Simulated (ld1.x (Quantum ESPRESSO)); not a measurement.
# francium: one change to a TM potential, before and after

francium, norm-conserving Troullier–Martins (Kleinman–Bylander form), made with ld1.x (Quantum ESPRESSO) 7.5 (LDA (PZ), scalar-relativistic). Core [Rn], reference 6d0 7s1 7p0. Waves: 7s (bound): rc 3.35 bohr; 7p (bound, empty): rc 4.15 bohr; 6d (bound, empty): rc 4.20 bohr. Local part: all-electron potential smoothed inside 2.65 bohr (lloc = -1). Core correction: a·sin(br)/r model core inside 2.20 bohr.

Change: wave 7s (bound): rc 3.35 bohr becomes 7s (bound): rc 4.98 bohr.

Cutoffs: the cutoffs (Ry, on a coarse ladder) from which the occupation-weighted sum of valence levels, in a spherical-Bessel basis at the reference potential, stays within 10 and 1 mRy of its value at 400 Ry; they do not see the model core or the augmentation charge, which bear on the density cutoff. Errors are all-electron minus pseudo energies relative to the spin-unpolarised reference configuration.

Task: What does the change do?

Result: Both files are very soft, the changed one slightly softer (loose and tight cutoff 6 and 8 Ry → 6 and 6 Ry on this coarse ladder); both files keep a bound ghost (p, s); of the 6 tests that both files solve, the error grows in 1 and shrinks in 0 by more than 15 % and 0.3 meV (median size 4.4 → 4.6 meV).

| quantity | base | changed |
| --- | --- | --- |
| cutoff, loose | 6 Ry | 6 Ry |
| cutoff, tight | 8 Ry | 6 Ry |
| bound ghosts | s, p | s, p |
| error for 6d0 7s0.5 7p0, meV [ΔE 1.63 eV] | -5.9 | -5.6 |
| error for 6d0 7s0 7p1, meV [ΔE 1.73 eV] | -18 | -18 |
| error for 6d1 7s0 7p0, meV [ΔE 1.99 eV] | -2.9 | -3.6 |
| error for 6d0.5 7s0.5 7p0, meV [ΔE 1.00 eV] | -1.0 | -1.2 |
| error for 6d0 7s1 7p0 (spin-polarised), meV [ΔE -0.10 eV] | -1.7 | -1.8 |
| error for 6d0 7s0.5 7p0 (spin-polarised), meV [ΔE 1.59 eV] | -7.1 | -6.9 |

 A true bound ghost makes a file unfit for plane-wave use even where its test errors are small: the radial tests pick states by their node count and pass the ghost by.

Of two timed runs behind this, the shorter needed 1.4 s of wall time and the longer 2 s, on one thread (processor not recorded).
